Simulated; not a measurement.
Exchange energies: the exact (Fock) value of the Kohn-Sham orbitals and density-functional approximations, as 100 (|E| - |E exact|)/|E exact|, negative where the magnitude is too small. Species: Hg2+ [Xe] 4f14 5d10; Yb24+ [Kr] 4d10; Ru3+ [Kr] 4d5. Calculated with a radial shooting solver on a logarithmic mesh with Libxc functionals: non-relativistic Kohn-Sham, LDA (Slater exchange, Perdew-Wang correlation), spin-polarised, spherical densities, point nucleus. Every spin shell is full or empty, so the densities are truly spherical. Functionals are evaluated on that one density, not self-consistently.

| functional | Hg2+ | Yb24+ | Ru3+ |
|---|---|---|---|
| exact (hartree) | -344.664 | -248.050 | -128.267 |
| LDA | -3.79 | -4.55 | -5.16 |
| RPBE | -0.21 | -0.27 | -0.24 |
| PW86 | -0.39 | -0.36 | -0.15 |
| OPTX | +1.91 | +1.53 | +1.07 |
| WC | -0.61 | -0.84 | -0.94 |
| AM05 | -3.59 | -4.21 | -4.77 |
| SOGGA | -1.79 | -2.16 | -2.42 |
| EV93 | -0.50 | -0.36 | -0.22 |
| APBE | +0.25 | +0.21 | +0.31 |
| TPSS | -0.42 | -0.40 | -0.25 |
| Tao-Mo | -0.83 | -0.87 | -0.79 |

Time and hardware: 3 timed runs behind this took 0.17 to 0.26 s of wall time each, on one thread (processor not recorded).
